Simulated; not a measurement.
`N[CH2][ZnH]` + `[SH][GaH2]` → `[ZnH][S][GaH2]` + CH₃NH₂ at 298.15 K and 1 bar (ligand exchange at a Zn–C bond).

Program: an electronic-structure code. Geometries: PBE0-D4/def2-TZVP. ΔE: electronic, gas phase. CCSD(T)/CBS is the MP2 limit (def2-TZVPP, def2-QZVPP) plus CCSD(T) − MP2 in def2-TZVPP, frozen cores. For Ga outer-core shells are correlated without core-valence functions, which leaves a few kJ/mol of doubt a bond. Scalar relativity is left out up to krypton. One conformer a species, not always the lowest.

| species | CCSD(T)/CBS energy (Eh) | H − E (kJ/mol) | S (J/(mol·K)) |
| --- | --- | --- | --- |
| `N[CH2][ZnH]` | -1874.10358 | 172.4 | 296.0 |
| `[SH][GaH2]` | -2323.53734 | 73.1 | 277.9 |
| `[ZnH][S][GaH2]` | -4101.94463 | 75.6 | 337.0 |
| CH₃NH₂ | -95.75281 | 180.0 | 240.4 |

H − E and S are ideal-gas, rigid-rotor, harmonic terms from PBE0-D4/def2-TZVP, for one conformer and one mirror image of each species. 1 Eh = 2625.50 kJ/mol, R = 8.31446 J/(mol·K).

Problem. By hand: ΔE, ΔH, ΔS and ΔG.

Solution. ΔE = (-4101.94463) + (-95.75281) − (-1874.10358) − (-2323.53734) = -0.05652 Eh = -148.4 kJ/mol. Δ(H − E) = 75.6 + 180.0 − 172.4 − 73.1 = 10.1, so ΔH = -138.3 kJ/mol. ΔS = 337.0 + 240.4 − 296.0 − 277.9 = 3.5 J/(mol·K). ΔG = -138.3 − 298.15 × (3.5)/1000 = -139.3 kJ/mol.

Problem. By hand: the equilibrium constant, and the temperature at which ΔG would vanish if ΔH and ΔS stayed fixed.

Solution. log₁₀ K = −ΔG/(RT ln 10) = 24.4. ΔH and −TΔS have one sign here, so there is no such temperature.

The number of gas molecules stays the same, so ΔS is small and ΔH decides. A doubt of 5 kJ/mol in ΔE shifts log₁₀ K by 0.9 here. Other conformers and mirror images would add mixing entropy, several J/(mol·K) or more a flexible species. These are equilibria of isolated gas molecules and say nothing of rates. Largest T1 diagnostic: 0.015 (customary marks: 0.02 for closed shells, 0.045 for open ones).

ΔS is within the doubt of such terms, so its sign, and with it that verdict, could turn.

Wall times of runs on species here (5 to 8 atoms): PBE0-D4/def2-TZVPP single point (4 runs), 1.1 to 3.3 s each on 2 to 4 threads; MP2/def2-QZVPP single point (2 runs), 4.9 to 6.5 s each on 2 threads; CCSD(T)/def2-TZVPP single point (2 runs), 7 to 10 s each on 2 threads; PBE0-D4/def2-TZVP relaxation (4 runs), 4.4 to 21 s each on 2 to 4 threads; PBE0-D4/def2-TZVP vibrational analysis (4 runs), 25 s to 1.8 min each on 2 to 4 threads. They ran on Arm Neoverse V2 or Intel Xeon 6975P-C (where recorded). Some hosts were shared, and the program was a development build.
